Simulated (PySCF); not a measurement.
A side-by-side comparison of computed properties.

First species: C4H8FNSi2.
InChI=1S/C4H8FNSi2/c5-4-3(1-6)2-7-8-4/h3-4H,2,7-8H2/t3-,4+/m1/s1

Second species: C4H8FNSi2.
InChI=1S/C4H8FNSi2/c5-3-2-7-8-4(3)1-6/h3-4H,2,7-8H2/t3-,4-/m0/s1

Levels: wB97X-D/def2-SVPD for HOMO energy, LUMO energy, HOMO–LUMO gap and static isotropic polarisability; TDDFT wB97X-D/def2-SVPD for lowest singlet excitation; TDA wB97X-D/def2-SVPD for lowest triplet excitation (Tamm–Dancoff). Geometries: GFN2-xTB. Each structure is a single optimised conformer of the isolated species, non-relativistic unless stated. Electronic properties by PySCF.

Values for the first species:

```
HOMO energy                              : -10.24 eV
LUMO energy                              : 1.03 eV
HOMO–LUMO gap                            : 11.27 eV
Lowest singlet excitation                : 6.69 eV
Lowest triplet excitation (Tamm–Dancoff) : 6.03 eV
Static isotropic polarisability          : 102.6 au
```

Estimate the same properties for the second species, and the change in each.

```csv
property,first,second,second less first
HOMO energy,-10.24 eV,-10.11 eV,+0.13 eV
LUMO energy,1.03 eV,1.05 eV,+0.02 eV
HOMO–LUMO gap,11.27 eV,11.16 eV,-0.11 eV
lowest singlet excitation,6.69 eV,6.88 eV,+0.19 eV
lowest triplet excitation (Tamm–Dancoff),6.03 eV,6.12 eV,+0.09 eV
static isotropic polarisability,102.6 au,102.2 au,-0.4 au
```

On the first: No computed singlet falls in the visible range (750 to 380 nm, 1.65 to 3.26 eV); S1 lies 3.43 eV above its blue end. The vertical singlet–triplet gap S1 − T1 is 0.66 eV (TDDFT singlet less Tamm–Dancoff triplet; S1: HOMO→LUMO+1, weight 0.85; T1: HOMO→LUMO+1, weight 0.77).

On the second: The vertical singlet–triplet gap S1 − T1 is 0.76 eV (TDDFT singlet less Tamm–Dancoff triplet; S1: HOMO→LUMO, weight 0.75; T1: HOMO→LUMO, weight 0.76). The polarisability is 15.15 Å³ as a volume (1 au = 0.148185 Å³), or 1.35 au for each of the 76 electrons.

Of two timed runs behind this (TDDFT wB97X-D/def2-SVPD; inputs of 16 atoms), the shorter needed 71 s of wall time and the longer 93 s, on one thread of Intel Xeon Platinum 8488C (where recorded). Some hosts were shared with other jobs, which can slow a run.
